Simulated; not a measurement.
The same group exchange along the group O, S, Se.

Gas-phase electronic energies from the program, PBE0-D4/def2-TZVP geometries. CBS: MP2 limit from def2 TZ/QZ plus the TZ coupled-cluster correction, frozen cores. This one scheme is used for every species. DFT in def2-TZVPP. B3LYP here is the variant with VWN-RPA as its local correlation; programs differ in this. For Ge, Se outer-core shells are correlated without core-valence functions, which leaves a few kJ/mol of doubt a bond. Scalar relativity is left out up to krypton. Each species was taken in one conformer, which may not be the lowest.

```tsv
reaction	CCSD(T)/CBS(def2) (kJ/mol)
`FCO[SiH3]` + GeH₄ → `[SiH3][O][GeH3]` + `CF`	?
`FCS[SiH3]` + GeH₄ → `[SiH3][S][GeH3]` + `CF`	-97
`FC[Se][SiH3]` + GeH₄ → `[SiH3][Se][GeH3]` + `CF`	-107
```

(1) Fill in the missing values. (Best estimate.)

Largest T1 diagnostic: 0.012, for `FCS[SiH3]`.

Answers

(1) The calculation gave: `FCO[SiH3]` + GeH₄ → `[SiH3][O][GeH3]` + `CF`: -85.0 kJ/mol.

Wall-clock times of runs on species here: PBE0-D4/def2-TZVP vibrational analysis (7 runs), 7.5 s to 2.3 min each. They ran on 2 to 4 threads of Arm Neoverse V1 or Intel Xeon Platinum 8581C (where recorded). Some shared hosts; development build.
